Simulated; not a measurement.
Species: neutral palladium. Configuration: [Kr] 4d10. Calculated with a radial shooting solver on a logarithmic mesh with Libxc functionals: Dirac Kohn-Sham, exchange-only B88, spin-unpolarised, spherical densities, point nucleus.

Spin-orbit splittings of the eigenvalues, e(l+1/2) - e(l-1/2), with zeta = 2 splitting/(2l+1) and mean radii in bohr:

shell  occ.  splitting (eV)  zeta (eV)  <r> j=l-1/2  <r> j=l+1/2
2p        6           159.5      106.3       0.1171       0.1221
3p        6           27.79      18.53       0.3713       0.3821
3d       10           5.542      2.217       0.3556       0.3591
4p        6           4.454      2.969        1.022        1.054
4d       10          0.4326     0.1731        1.587        1.628

Time and hardware: the calculation behind this needed 0.16 s on one thread of Arm Neoverse V1. The host was shared with other jobs, which can slow a run.
